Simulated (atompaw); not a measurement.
# Reading a pseudo-wave (curium (Cm))

Columns: radius, all-electron u(r) and pseudo u(r) of the 5f shell (level -6.80 eV) of curium in the configuration [Xe] 4f14 5d10 5f7 6s2 6p6 6d1 7s2 7p0; PBE, scalar-relativistic, PAW (atompaw) scheme, atompaw 4.2.0.5.

```csv
r (bohr),all-electron,pseudo
0.115,-0.2654,0.0037
0.231,-0.4928,0.0515
0.346,-0.2079,0.2008
0.462,0.2362,0.4464
0.577,0.6013,0.6969
0.692,0.8319,0.8682
0.808,0.9441,0.9490
0.923,0.9715,0.9715
1.038,0.9477,0.9477
1.154,0.8949,0.8949
1.269,0.8286,0.8286
1.385,0.7567,0.7567
1.500,0.6858,0.6858
1.615,0.6179,0.6179
1.731,0.5542,0.5542
1.846,0.4963,0.4963
1.962,0.4435,0.4435
2.077,0.3965,0.3965
2.192,0.3544,0.3544
2.308,0.3166,0.3166
2.423,0.2833,0.2833
2.538,0.2537,0.2537
2.654,0.2272,0.2272
2.769,0.2040,0.2040
2.885,0.1831,0.1831
3.000,0.1647,0.1647
```

(1) How many radial nodes do the two functions have?

(2) At about which radius was the pseudo-wave matched?

(3) Is the pseudo-wave norm-conserving?

Results:

(1) The all-electron 5f function has n − l − 1 = 1; the pseudo-wave has 0, since the states of the same l below it are removed with the core.

(2) 0.90 bohr, where the columns begin to agree (steps of 0.12 bohr).

(3) No, it belongs to a PAW set: the norm inside the radius is not constrained, and the difference is carried by the augmentation charge.

Time and hardware: the atompaw run behind this needed 10 s of wall time on one thread (processor not recorded).
